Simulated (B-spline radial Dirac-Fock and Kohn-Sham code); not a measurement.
The computed values come from an atomic code on a B-spline grid: configuration-average Dirac-Fock orbitals.

Q: This computed X-ray form factor belongs to an atom or ion in its tabulated ground configuration. Which?

```
sin θ/λ (Å⁻¹)      f₀
          0.1  15.940
         0.45  14.854
          0.7  13.463
          0.9  12.185
          1.4   9.188
          1.6   8.248
          1.8   7.478
            2   6.856
            6   1.699
```

A: Cd³²⁺, with 16 electrons in [Ne] 3s2 3p4. f₀ tends to the number of electrons as s goes to zero, which the first rows give only roughly, and the rate of fall reflects the nuclear charge, 48.

Q: This computed X-ray form factor belongs to an atom or ion in its tabulated ground configuration. Which?

```tsv
sin θ/λ (Å⁻¹)	f₀
0.11	58.534
0.13	58.351
0.18	57.766
0.22	57.170
0.41	52.998
0.67	44.892
0.79	40.813
1.09	31.321
1.29	26.233
```

A: Ra²⁹⁺, with 59 electrons in [Kr] 4d10 4f13. f₀ tends to the number of electrons as s goes to zero, which the first rows give only roughly, and the rate of fall reflects the nuclear charge, 88.

Q: This computed X-ray form factor belongs to an atom or ion in its tabulated ground configuration. Which?

```
sin θ/λ (Å⁻¹)     f₀
         0.18  9.992
         0.34  9.972
         0.41  9.959
         0.51  9.937
         1.17  9.674
         2.19  8.921
         4.08  6.877
         5.03  5.796
         6.19  4.608
```

A: Rn⁷⁶⁺, with 10 electrons in [He] 2s2 2p6. f₀ tends to the number of electrons as s goes to zero, which the first rows give only roughly, and the rate of fall reflects the nuclear charge, 86.

Q: This computed X-ray form factor belongs to an atom or ion in its tabulated ground configuration. Which?

```
sin θ/λ (Å⁻¹)      f₀
         0.35  34.748
          0.4  34.109
         0.45  33.413
          1.1  22.772
          1.4  18.904
          1.6  16.893
            2  13.773
          2.5  10.732
            5   4.607
```

A: Ta³⁶⁺, with 37 electrons in [Kr] 4d1. f₀ tends to the number of electrons as s goes to zero, which the first rows give only roughly, and the rate of fall reflects the nuclear charge, 73.

Q: This computed X-ray form factor belongs to an atom or ion in its tabulated ground configuration. Which?

```tsv
sin θ/λ (Å⁻¹)	f₀
0.1	7.993
0.2	7.974
0.25	7.959
0.3	7.941
0.35	7.919
0.4	7.895
0.7	7.684
0.9	7.487
1.8	6.203
```

A: Sn⁴²⁺, with 8 electrons in [He] 2s2 2p4. f₀ tends to the number of electrons as s goes to zero, which the first rows give only roughly, and the rate of fall reflects the nuclear charge, 50.
